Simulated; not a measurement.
Ra4+, 84 electrons, occupied as [Xe] 4f14 5d8 6s2 6p4 5f2 (not the ground configuration).

Calculated with a radial shooting solver on a logarithmic mesh with Libxc functionals: scalar-relativistic Kohn-Sham, LDA (Slater exchange, Perdew-Zunger correlation), spin-polarised, spherical densities, point nucleus; open shells are filled with parallel spins first (spin-orbit coupling, left out, can overturn this in heavy ions).

Energy parts (eV):
| part | energy |
|---|---|
| total | -678991.15 |
| kinetic | 785450.16 |
| electron-nucleus | -1704704.85 |
| Hartree | 251742.76 |
| exchange-correlation | -11479.22 |

Orbitals (lengths in bohr, moments of r in powers of bohr; r(90%) holds 90 % of the orbital's charge):
\begin{tabular}{lrrrrr}
orbital & occ. & eigenvalue (eV) & <r^2> & r(90%) & <1/r> \\ \hline
1s up & 1 & -104216.9 & 0.0002961 & 0.0268 & 113.7 \\
1s down & 1 & -104216.8 & 0.0002961 & 0.0268 & 113.7 \\
2s up & 1 & -19195.97 & 0.004451 & 0.0954 & 26.75 \\
2s down & 1 & -19195.58 & 0.004451 & 0.0954 & 26.75 \\
2p up & 3 & -16181.06 & 0.003898 & 0.0922 & 22.82 \\
2p down & 3 & -16180.70 & 0.003898 & 0.0922 & 22.82 \\
3s up & 1 & -4798.584 & 0.02854 & 0.232 & 9.888 \\
3s down & 1 & -4798.207 & 0.02854 & 0.232 & 9.888 \\
3p up & 3 & -3952.122 & 0.03015 & 0.241 & 8.770 \\
3p down & 3 & -3951.728 & 0.03014 & 0.241 & 8.770 \\
3d up & 5 & -3168.160 & 0.02502 & 0.226 & 8.180 \\
3d down & 5 & -3167.725 & 0.02502 & 0.226 & 8.180 \\
4s up & 1 & -1213.697 & 0.1334 & 0.492 & 4.298 \\
4s down & 1 & -1213.166 & 0.1334 & 0.492 & 4.298 \\
4p up & 3 & -936.7425 & 0.1545 & 0.533 & 3.815 \\
4p down & 3 & -936.2148 & 0.1544 & 0.533 & 3.815 \\
4d up & 5 & -641.5542 & 0.1700 & 0.570 & 3.444 \\
4d down & 5 & -640.9589 & 0.1699 & 0.569 & 3.445 \\
4f up & 7 & -322.1862 & 0.1768 & 0.605 & 3.089 \\
4f down & 7 & -321.4990 & 0.1763 & 0.604 & 3.091 \\
5s up & 1 & -290.5981 & 0.5920 & 1.03 & 1.905 \\
5s down & 1 & -288.3616 & 0.5898 & 1.03 & 1.910 \\
5p up & 3 & -206.8769 & 0.7524 & 1.17 & 1.650 \\
5p down & 3 & -204.2886 & 0.7492 & 1.16 & 1.655 \\
5d up & 5 & -114.9880 & 1.078 & 1.42 & 1.352 \\
5d down & 3 & -112.0659 & 1.074 & 1.42 & 1.356 \\
6s up & 1 & -74.8714 & 2.784 & 2.23 & 0.8299 \\
6s down & 1 & -71.8993 & 2.815 & 2.25 & 0.8255 \\
6p up & 3 & -53.5067 & 3.926 & 2.66 & 0.6878 \\
6p down & 1 & -50.8764 & 4.032 & 2.71 & 0.6782 \\
5f up & 2 & -34.8521 & 2.871 & 2.44 & 0.8326 \\
5f down & 0 & -31.9508 & 3.029 & 2.52 & 0.8193 \\
6d up & 0 & -31.3335 & 6.973 & 3.57 & 0.5098 \\
6d down & 0 & -29.5670 & 7.418 & 3.70 & 0.4919 \\
7s up & 0 & -28.6799 & 11.35 & 4.46 & 0.4038 \\
7s down & 0 & -27.6873 & 11.88 & 4.56 & 0.3931 \\
7p up & 0 & -22.1437 & 15.94 & 5.29 & 0.3414 \\
7p down & 0 & -21.4706 & 16.73 & 5.42 & 0.3328 \\
6f up & 0 & -14.7896 & 20.17 & 6.12 & 0.3157 \\
6f down & 0 & -14.2685 & 21.86 & 6.36 & 0.3038 \\
\end{tabular}

The highest occupied level is 5f up at -34.852 eV. Spin moment in Bohr magnetons: 6.

The run behind this took 0.35 s of wall time on one thread (processor not recorded).
